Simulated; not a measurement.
The gradient vanishes at this geometry of [SbHF]+ (point group C∞v).

```xyz
3

Sb     0.0000     0.0000     0.0606
H      0.0000     0.0000     1.9149
F      0.0000     0.0000    -1.9754
```
Charge +1, spin multiplicity 1.

Is this stationary point a minimum or a saddle point for PBE-D3(BJ)/def2-TZVP with def2 ECPs, restricted? Give the evidence from the Hessian.

Saddle of order 2, 1738i, 1738i cm⁻¹. Harmonic wavenumbers (cm⁻¹): 1738i, 1738i, 466, 1617. The lowest imaginary mode moves mainly H2. Stepping along it and relaxing lowers the energy by 72.6 kcal/mol: the bonds are kept, in a shape that is bent, 93° (that point against this one: F–Sb 1.88 against 2.04 Å; H–Sb 1.74 against 1.85 Å; sorted bond angles differing by up to 87°), and the point group is then Cs (minimum). The finite-difference Hessian keeps the D3 coordination weights fixed.
